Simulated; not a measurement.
A set of 12 reactions (isomerisation), with CCSD(T)/CBS values in kJ/mol:

```
                                                        reaction      ΔE
                                   `Cc1cncc(C)c1` → `Cc1ccncc1C`    -4.6
                           `CC(C)(C)OC(C)(C)C` → `CCCCOC(C)(C)C`     0.9
                         `CC(C)(C)OC(C)(C)C` → `CC(C)COC(C)(C)C`    -5.6
                        `OC([SiH3])O[SiH3]` → `C[SiH](O)O[SiH3]`  -402.9
                  `O/C([SiH3])=C/[SiH3]` → `CC1(O)[SiH2][SiH2]1`    75.5
`CC(C)[NH][Sn]([Cl])([Cl])[Cl]` → `CC[N](C)[Sn]([Cl])([Cl])[Cl]`    42.3
                               `CC(C)(C)OC(C)(C)C` → `CCCCOCCCC`    32.7
                                               `CCCN` → `CN(C)C`    50.7
               `[CH3][AlH][O][SiH](F)F` → `C[Si](F)(F)[O][AlH2]`    -5.5
                                   `Cc1cncc(C)c1` → `Cc1ccccc1N`   -24.2
                        `O/C([SiH3])=C/[SiH3]` → `CC[Si]O[SiH3]`  -205.6
                     `O/C([SiH3])=C/[SiH3]` → `C[SiH]1CO[SiH2]1`  -126.4
```

Isolated molecules relaxed with PBE0-D4/def2-TZVP; ΔE leaves out vibrations. CBS: MP2 limit from def2 TZ/QZ plus the TZ coupled-cluster correction, frozen cores. Double bonds are as drawn, so ΔE can hold a change between cis and trans. Functionals use def2-TZVPP. def2 core potentials past Kr. For Sn outer-core shells are correlated without core-valence functions, which leaves a few kJ/mol of doubt a bond. Each species was taken in one conformer, which may not be the lowest.

Give the mean, mean absolute and largest difference (level minus CCSD(T)/CBS, kJ/mol) for: PBE-D4, r2SCAN-D4, PBE0-D4, ωB97M-V, B2PLYP, PBE, r2SCAN, PBE0, HF/def2-TZVPP, MP2/def2-TZVPP, CCSD/def2-TZVPP, HF/CBS(def2), MP2/CBS(def2), CCSD/CBS(def2). (An estimate is asked.)

Computed: 
```tsv
level	mean	mean absolute	largest
PBE-D4	0.9	9.5	36.3
r2SCAN-D4	0.3	4.4	20.2
PBE0-D4	-2.0	7.9	19.8
ωB97M-V	0.0	1.7	8.7
B2PLYP	-0.5	5.3	-15.8
PBE	-0.6	11.9	36.3
r2SCAN	-0.2	5.0	20.5
PBE0	-3.4	9.7	-23.9
HF/def2-TZVPP	-1.9	15.0	43.5
MP2/def2-TZVPP	0.3	2.6	-8.9
CCSD/def2-TZVPP	-0.4	3.4	-6.8
HF/CBS(def2)	-2.6	15.5	44.4
MP2/CBS(def2)	-1.3	3.7	-16.6
CCSD/CBS(def2)	-2.0	2.9	-7.2
```

The largest T1 diagnostic in the set is 0.013, for `O/C([SiH3])=C/[SiH3]` (customary mark 0.02).

CCSD(T)/CBS is a level of theory with its own doubt, and the functionals carry their triple-zeta basis error, so these figures describe this set and don't rank the functionals.

Wall times of runs on species here (11 to 27 atoms): PBE-D4/def2-TZVPP single point (19 runs), 1.3 to 14 s each on 2 to 5 threads, plus one NVIDIA H100 GPU for 10 of the runs; r2SCAN-D4/def2-TZVPP single point (19 runs), 2.2 to 12 s each on 2 to 5 threads, plus one NVIDIA H100 GPU for 10 of the runs; PBE0-D4/def2-TZVP relaxation (19 runs), 13 to 76 s each on 2 to 5 threads, plus one NVIDIA H100 GPU for 10 of the runs; PBE0-D4/def2-TZVP vibrational analysis (7 runs), 1.7 to 4.7 min each on 4 to 5 threads, plus one NVIDIA H100 GPU for 2 of the runs. They ran on various AMD EPYC, Arm Neoverse and Intel Xeon processors (where recorded). Some hosts and some GPUs were shared, so the times are rough. The program was a development build.
